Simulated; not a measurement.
The numbers below are computed, except where a source is named.
Numerical settings for neutral rutherfordium, [Rn] 5f14 6d2 7s2. Level of theory: Dirac Kohn-Sham, PBEsol, spin-unpolarised, spherical densities, point nucleus; open shells fill j = l - 1/2 first (a radial shooting solver on a logarithmic mesh with Libxc functionals). The defaults (mesh step 0.008 in ln r, mesh end at 40 bohr or more with all orbitals vanishing there, Anderson mixing 0.5 over 9 steps, residual threshold near 1e-9 with the energy settled to 1e-9 hartree or 1e-11 of itself, here a cap of 80 iterations) give E = -38770.010 hartree and 6d3/2 at -2.418 eV in 16 iterations. Run on one thread of a shared host, so times are rough (Arm Neoverse N1): 0.35 s of CPU time, 0.35 s wall, 16 iterations on 2728 mesh points. Changes against that run (0 stands for a change within the tolerance of the run):

| setting | iterations | converged | E (mhartree) | e(6d3/2) (meV) | CPU (s) |
|---|---|---|---|---|---|
| mesh step in ln r 0.03 | 16 | yes | +0.0354 | 0 | 0.12 |
| mesh step in ln r 0.012 | 16 | yes | 0 | 0 | 0.24 |
| mesh step in ln r 0.003 | 16 | yes | 0 | 0 | 0.89 |
| mesh end (bohr) 400 | 16 | yes | 0 | 0 | 0.35 |
| mesh end (bohr) 20 | 16 | yes | 0 | +0.0249 | 0.33 |
| residual threshold 0.01 | 11 | yes | 0 | +0.158 | 0.28 |
| residual threshold 0.001 | 11 | yes | 0 | +0.158 | 0.29 |
| mixing 0.01 | 54 | yes | 0 | 0 | 1.1 |
| linear mixing, mixing 1 | 80 | no | +2.66e+06 | +2.43e+03 | 6.5 |
| linear mixing, mixing 0.5 | 31 | yes | 0 | 0 | 0.52 |
| mixing history 2 | 27 | yes | 0 | 0 | 0.47 |
| iteration cap 5 | 5 | no | +2.24 | -379 | 0.13 |

No run marked as converged misses the energy by more than 1 mhartree. A mesh that ends early acts as a hard wall.
